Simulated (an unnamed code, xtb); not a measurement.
One start relaxed at several levels (xtb for GFN2-xTB, else the unnamed code in def2-TZVP; the unnamed code runs restricted): B(Me)3 (intended: SMILES CB(C)C), every atom displaced at random, sigma 0.20 A.

```xyz
13

B      0.0581    -0.0610    -0.0076
C     -0.0186     0.5852    -1.3102
H      1.2405     1.2435    -1.6157
H     -1.0211     1.6549    -1.0237
H     -0.8468     0.4340    -2.1213
C      0.8568     0.6662     1.0121
H      1.5911    -0.4102     0.8895
H      0.9122     0.5737     2.0081
H      1.4544     1.1054     0.9246
C     -0.7941    -1.1713     0.3390
H     -0.7285    -1.4806     1.1855
H     -0.8218    -2.3416    -0.1870
H     -1.8825    -0.7981    -0.0934
```
Charge 0, spin multiplicity 1.

Bonds are judged by distance (1.2 times the sum of covalent radii, 1.32 for bridging hydrogen, 1.5 where pieces are held stiffly; atoms across a flat four-ring of two O, N, S or halogen bridges, and doubly bridged s-block atoms, are not joined).

| level | first stationary point | lowering from it (kcal/mol) | final structure | point group | B–C bonds (Å) | C–H bonds (Å) | lowest mode (cm⁻¹) | rough cost (core-s, shared machine) |
|---|---|---|---|---|---|---|---|---|
| GFN2-xTB | minimum | 0.0 | same bonds | C1 | 1.578 | 1.087 to 1.090 | 25 | - |
| PBE | minimum | 0.0 | same bonds | C1 | 1.574 to 1.576 | 1.099 to 1.108 | 33 | 300 |
| PBE0 | minimum | 0.0 | same bonds | C1 | 1.569 to 1.570 | 1.092 to 1.101 | 32 | 400 |
